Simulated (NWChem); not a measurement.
GaH₄OCl; SMILES of its parts O.[Cl][GaH2]

```xyz
7

Ga     0.5319    -0.5054     0.0051
H      0.8906    -1.0379    -1.4246
H      1.0556    -0.9929     1.3905
Cl    -0.1361     1.6141     0.0014
O     -1.5449    -1.0284     0.0645
H     -1.8930    -0.1188     0.1062
H     -1.8675    -1.3957    -0.7694
```
Atoms are numbered in this order, from 1.

Computed with NWChem. The geometry was optimised at PBE0/def2-SVP. Total energies compare along this basis series because the functional is fixed.

```tsv
level	basis functions	energy (Ha)	highest occupied level (eV)	orbital gap (eV)	dipole (D)
PBE/3-21G	52	-2450.0506	-6.50	5.53	4.36
PBE/pcseg-1	79	-2461.9366	-6.72	5.41	3.79
PBE/aug-pcseg-1	122	-2461.9471	-6.73	…	…
PBE/pcseg-2	163	-2462.2832	-6.70	5.15	3.61
PBE/def2-TZVPP	177	-2462.2264	-6.65	5.29	3.57
```

Fill in the missing entries.


- PBE/aug-pcseg-1, orbital gap (eV): 5.01
- PBE/aug-pcseg-1, dipole (D): 3.53
